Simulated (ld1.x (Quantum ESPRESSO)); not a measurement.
Po (Z = 84), TM: configuration errors across variants

```
Element                 : polonium
Generator               : ld1.x (Quantum ESPRESSO) 7.5
Type                    : norm-conserving Troullier–Martins (Kleinman–Bylander form)
Functional              : LDA (PZ)
Relativity              : non-relativistic
Frozen core             : [Xe] 4f14 5d10
Valence charge          : 6
Reference configuration : 6s2 6p3.75 (charge +0.25)
Partial waves           : 6p (bound): rc 2.25 bohr; 6s (bound): rc 2.20 bohr
Local potential         : the s channel
Core correction         : a·sin(br)/r model core inside 1.45 bohr
```

All-electron excitation energies from the reference (eV): (1) 6s2 6p4 -1.698; (2) 6s2 6p3 7.792; (3) 6s2 6p2 24.958; (4) 6s1 6p4 15.842; (5) 6s2 6p1 50.489; (6) 6s0 6p6 13.596; (7) 6s2 6p0 84.918; (8) 6s2 6p3.75 spin -0.571; (9) 6s2 6p4 spin -2.129.

Spin tests fill each open shell by Hund’s rule, majority spin first.

A true bound ghost makes a file unfit for plane-wave use even where its test errors are small: the radial tests pick states by their node count and pass the ghost by.

Errors AE − PS in meV (a dash: test not solved or not reliable):

```csv
change,(1),(2),(3),(4),(5),(6),(7),(8),(9),bound ghosts
base,0.0,-1.2,-14,-12,-61,-25,-184,+2.2,+1.9,d
"all radii but the core radius scaled by about 0.75 (s 1.64, p 1.68 bohr)",-0.1,-2.1,-20,-13,-73,-16,-190,-1.8,-1.3,"p, d"
"all radii but the core radius scaled by about 0.85 (s 1.88, p 1.92 bohr)",0.0,-1.1,-15,-9.2,-67,-15,-207,-1.9,-1.2,d
"all radii but the core radius scaled by about 1.04 (s 2.30, p 2.34 bohr)",0.0,-1.0,-13,-13,-57,-30,-174,+2.5,+2.1,d
"all radii but the core radius scaled by about 1.27 (s 2.78, p 2.86 bohr)",+0.1,+0.4,-3.7,-20,-34,-64,-135,-1.6,-0.9,d
"all radii but the core radius scaled by about 1.37 (s 3.00, p 3.08 bohr)",+0.2,+1.4,+1.9,-27,-22,-92,-121,-5.5,-3.6,d
```

Problem. Give the same row for: all radii but the core radius scaled by about 1.18 (s 2.60, p 2.66 bohr).

Solution. +0.1, -0.4, -8.6, -16, -46, -45, -152, +1.1, +1.1; bound ghosts: d.

Cost: 7 timed runs behind this took 1.5 to 1.6 s of wall time each (median 1.6 s), on one thread (processor not recorded).
